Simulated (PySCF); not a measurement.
Trends in electronic spectra. The calculation used PySCF, TDDFT CAM-B3LYP/def2-SVPD, vertical, gas phase, core orbitals frozen in the response. Geometries: PBE0-D3(BJ)/def2-SVP; one conformer of each isolated species. Triplets are in the Tamm–Dancoff approximation. Atoms past krypton carry core potentials; spin–orbit coupling is left out.

Question: Rank by computed lowest singlet excitation energy, highest first.
A. `S=C=[N][Zr]([Cl])([Cl])[Cl]`
B. `c1c2c(scn2)ccc1`
C. `CC#[C][GaH2]`
D. `COB(OC)[Si@H](N)[SiH3]`
E. `N#CC#P`
F. `C[N](C)[Ge@@H]([NH2])[PH2]`
G. `CC(C)OC[O+](C)[AlH3-]`
H. `CCc1cc(C)ccc1C=O`

Answer: G (6.61 eV), D (5.64 eV), F (5.51 eV), B (4.94 eV), C (4.34 eV), A (4.04 eV), H (3.90 eV), E (3.63 eV).

```csv
SMILES,S1 (eV),HOMO (eV),T1 (eV),LUMO (eV),gap (eV),S1 mainly
CC(C)OC[O+](C)[AlH3-],6.61,-8.72,6.15,0.88,9.60,H→L+1 (75%)
COB(OC)[Si@H](N)[SiH3],5.64,-8.07,5.10,0.76,8.83,H→L (63%)
C[N](C)[Ge@@H]([NH2])[PH2],5.51,-7.40,5.10,0.88,8.28,H→L (82%)
c1ccc2scnc2c1,4.94,-8.13,3.67,-0.16,7.96,H→L (49%)
CC#[C][GaH2],4.34,-8.72,4.11,-0.85,7.87,H→L (95%)
S=C=[N][Zr]([Cl])([Cl])[Cl],4.04,-9.45,3.68,-2.00,7.46,H-1/H→L (≥40%)
CCc1cc(C)ccc1C=O,3.90,-8.47,3.39,-0.69,7.78,H-2→L (78%)
N#CC#P,3.63,-9.83,2.79,-1.85,7.98,H-1/H→L/L+1 (≥97%)
```

H and L stand for HOMO and LUMO. A slash joins orbitals within 0.01 eV of each other, whose weights are summed (≥ marks a lower bound).

Cost: 8 timed runs behind this (TDDFT CAM-B3LYP/def2-SVPD; inputs of 4 to 23 atoms) needed 9.2 s to 6.3 min of wall time each (median 1.7 min), on 1 to 2 threads of various AMD EPYC and Arm Neoverse processors (where recorded). Some hosts were shared with other jobs.
